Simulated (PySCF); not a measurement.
Atoms are numbered as in `[F:1][c:2]1[cH:3][cH:4][cH:5][cH:6][c:7]1[F:8]`. Each H is labelled by its parent atom.

Computed data (PySCF 2.14): GIAO PBE0/pcSseg-1 shieldings, PBE0-D3(BJ)/def2-SVP geometry. In vacuum, one averaged value for each set of equivalent atoms, single conformer, no relativistic terms.

Shifts are taken against calculated references (same method and geometry level): 13C (σ = 184.41 ppm), 1H (σ = 31.27 ppm) vs TMS; 19F (σ = 177.25 ppm) vs CFCl3.

| atoms | nucleus | count | Hirshfeld charge | δ (ppm) |
| --- | --- | --- | --- | --- |
| H(C3)/H(C6) | 1H | 2 | 0.06 | 7.26 |
| C2/C7 | 13C | 2 | 0.07 | ? |
| C3/C6 | 13C | 2 | -0.06 | 123.0 |
| H(C4)/H(C5) | 1H | 2 | 0.06 | 7.18 |
| F1/F8 | 19F | 2 | -0.07 | ? |
| C4/C5 | 13C | 2 | -0.05 | 129.2 |

Problem. Complete the table.

Solution. 
- C2/C7: 158.5 ppm, aromatic carbon bearing fluorine; an ipso carbon deshielded by its heteroatom
- F1/F8: -139.4 ppm, aryl fluorine

Shifts are as computed. Against solution values, carbons near 30 ppm lie about +2 ppm off and those near 130 ppm about +4 ppm. Of 246 compounds with measured shifts, 49 miss one by over three times the rms of a fit or turn the order of signals round; such compounds aren't used in these exercises. Unscaled 19F shifts against computed CFCl3 carry errors that often reach 10 to 50 ppm.

The PBE0/pcSseg-1 NMR shielding run behind this (12 atoms in its input) needed 15 s of wall time on one thread (processor not recorded).
